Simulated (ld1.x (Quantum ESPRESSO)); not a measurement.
**Scattering properties, ultrasoft potential for Pa (Z = 91)**

ld1.x (Quantum ESPRESSO) 7.5 input, shortened:

```
&input
   title='Pa', zed=91., rel=1, dft='PW91', iswitch=3,
   config='[Rn] 5f1.5 6d1.5 7s2 7p0'
 /
 &inputp
   pseudotype=3, tm=.true., lloc=-1, rcloc=4.10,
   nlcc=.true.
 /
8
6S  1  0   2.00   0.00  2.05  2.35  0.0
7S  2  0   2.00   0.00  2.05  2.35  0.0
6P  2  1   6.00   0.00  2.40  2.70  0.0
7P  3  1   0.00   0.00  2.40  2.70  0.0
6D  3  2   1.50   0.00  3.60  4.25  0.0
6D  3  2   0.00   2.75  3.60  4.25  0.0
5F  4  3   1.50   0.00  1.30  1.75  0.0
5F  4  3   0.00   0.25  1.30  1.75  0.0
 &test
   configts(1)='5f1.5 6s2 6p6 6d1.5 7s2 7p0'
 /
```

The phase is arctan(r·u′/u) with u = r·R(r), unwrapped; energies in Ry, scanned from -5 to 5 Ry. A pole is an energy at which the radial function vanishes at the test radius. The pseudo phase is shifted by a multiple of π to meet the all-electron one at the reference energy, and phase errors are pseudo minus all-electron; the curves can meet again beyond the range given. Levels narrower than the energy grid can be missing from the lists of poles.

```tsv
channel	radius (bohr)	reference energy (Ry)	poles, all-electron	poles, pseudo	unbroken range about the reference energy with phases within 0.05 rad	phase error 1 Ry above the reference energy (rad)
s	4.57	-0.32	0.13, 3.03	0.41, 2.55	not even at the reference energy	+0.110
p	4.57	-0.09	-1.71, 0.87, 4.07	-1.81, 1.36	not even at the reference energy	+0.100
d	4.57	-0.20	-0.04, 2.13	-0.09, 4.85	not even at the reference energy	+0.750
f	4.57	-0.27	-0.26, 1.51, 4.14	-0.38, 1.46, 4.52	not even at the reference energy	-0.230
```

A Bessel basis up to 400 Ry misses an occupied level by 0.29 Ry, so cutoffs and ghosts were not judged. The potential misses its own reference levels by up to 1.6 eV, so it is not fit for use.

Phases in the f channel:

```csv
E (Ry),all-electron,pseudo
-5.00,1.475,1.475
-4.48,1.470,1.469
-3.96,1.464,1.463
-3.44,1.456,1.456
-2.92,1.447,1.446
-2.40,1.436,1.435
-1.88,1.420,1.418
-1.36,1.397,1.395
-0.84,1.358,1.353
-0.32,1.144,-1.787
0.20,-2.017,-2.071
0.72,-3.789,-4.027
1.24,-4.617,-4.641
1.76,-4.781,-4.790
2.28,-4.991,-4.984
2.80,-7.134,-6.783
3.32,-7.718,-7.667
3.84,-7.819,-7.786
4.36,-7.877,-7.841
4.88,-7.937,-7.882
```

Timing: the calculation behind this took 4.1 s (wall time) on one thread (processor not recorded).
